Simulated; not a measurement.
Results at the PBE0-D4/def2-TZVP geometry: HOMO energy (ωB97M-V/def2-TZVPP) -11.44 eV; size of the dipole moment (B3LYP/def2-TZVPP) 1.49 D; ideal-gas entropy at 298 K and 1 bar (rigid rotor, harmonic PBE0-D4/def2-TZVP) 313 J/(mol·K).

Each molecule was computed in one conformer, which needn't be the lowest.

Q: Which molecule gave them?
A. `C=C(Cl)Br`
B. `FCC(F)Cl`
C. `CC(F)(F)Cl`
D. `BrC(I)I`

A: B. The others give `CC(F)(F)Cl`: -11.63, 2.15, 307; `BrC(I)I`: -9.52, 0.74, 357; `C=C(Cl)Br`: -9.68, 1.22, 305.

B3LYP here is the variant with VWN-RPA as its local correlation; programs differ in this.

Wall-clock times of runs on species here: PBE0-D4/def2-TZVP vibrational analysis (4 runs), 54 s to 2.7 min each. They ran on 2 to 4 threads of Intel Xeon Platinum 8175M (where recorded). Some shared hosts; development build.
